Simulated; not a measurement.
At4+, configuration [Hg] 6p1. All-electron calculation, Dirac Kohn-Sham, HCTH/407, spin-unpolarised, spherical densities, point nucleus; open shells fill j = l - 1/2 first. Program: a radial shooting solver on a logarithmic mesh with Libxc functionals.

Spin-orbit splittings of the eigenvalues, e(l+1/2) - e(l-1/2), with zeta = 2 splitting/(2l+1) and mean radii in bohr:

shell  occ.  splitting (eV)  zeta (eV)  <r> j=l-1/2  <r> j=l+1/2
2p        6            2600       1734      0.05195      0.06125
3p        6           586.6      391.1       0.1559       0.1728
3d       10           123.5      49.41       0.1497       0.1547
4p        6           146.8      97.87       0.3629       0.3980
4d       10           27.43      10.97       0.3994       0.4104
4f       14           6.550      1.871       0.4136       0.4194
5p        6           30.11      20.07       0.8323       0.9169
5d       10           4.046      1.618        1.085        1.118
6p        1           4.712      3.141        2.034        2.233

Run time: the run behind this took 0.18 s of wall time on one thread (processor not recorded).
